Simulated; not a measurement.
Question: Species: Rf12+. Configuration: [Rn] 5f6. All-electron calculation, scalar-relativistic Kohn-Sham, SCAN, spin-polarised, spherical densities, finite nucleus; open shells are filled with parallel spins first (spin-orbit coupling, left out, can overturn this in heavy ions); meta-GGA in the generalised Kohn-Sham scheme; Fermi nuclear charge, rms radius 5.95 fm (estimated from 0.836 A^(1/3) + 0.57 fm). Program: a radial shooting solver on a logarithmic mesh with Libxc functionals. Some entries of the table are withheld. Estimate them.

orbital  occ.  eigenvalue (eV)  <r> (bohr)  <1/r> (bohr^-1)
1s down     1        -158042.1     0.01124            156.3
1s up       1        -158042.1     0.01124            156.3
2s up       1        -31295.44     0.04710            36.96
2s down     1        -31295.32     0.04710            36.96
2p up       3        -24705.44     0.04576            28.36
2p down     3        -24705.32     0.04576            28.36
3s up       1        -8403.066      0.1221            13.41
3s down     1        -8401.851      0.1221            13.41
3p up       3        -6617.489      0.1294            11.05
3p down     3        -6616.032      0.1294            11.05
3d up       5        -5353.136      0.1188            10.07
3d down     5        -5351.773      0.1188            10.07
4s up       1        -2476.682      0.2612            5.876
4s down     1        -2475.689      0.2612            5.875
4p up       3        -1894.766      0.2870            4.975
4p down     3        -1893.874      0.2870            4.974
4d up       5        -1410.541      0.2965            4.475
4d down     5        -1409.409      0.2964            4.475
4f up       7        -936.1750      0.2845            4.130
4f down     7        -934.3847      0.2844            4.130
5s up       1        -769.3279      0.5228            2.750
5s down     1        -763.9123      0.5217            2.760
5p up       3        -578.5249      0.5908            2.336
5p down     3        -572.1595      0.5905            2.340
5d up       5        -404.4783      0.6635            2.014
5d down     5        -397.9486      0.6652            2.011
6s up       1        -280.6360       1.028              (1)
6s down     1        -279.0607       1.035              (2)
5f up       6        -239.1216      0.7864            1.637
6p up       3        -221.8985       1.191            1.108
6p down     3        -220.2011       1.194            1.108

Answer: 
(1) 6s up <1/r> (bohr^-1): 1.323
(2) 6s down <1/r> (bohr^-1): 1.312

Timing: the calculation behind this needed 0.43 s of wall time on one thread (processor not recorded).
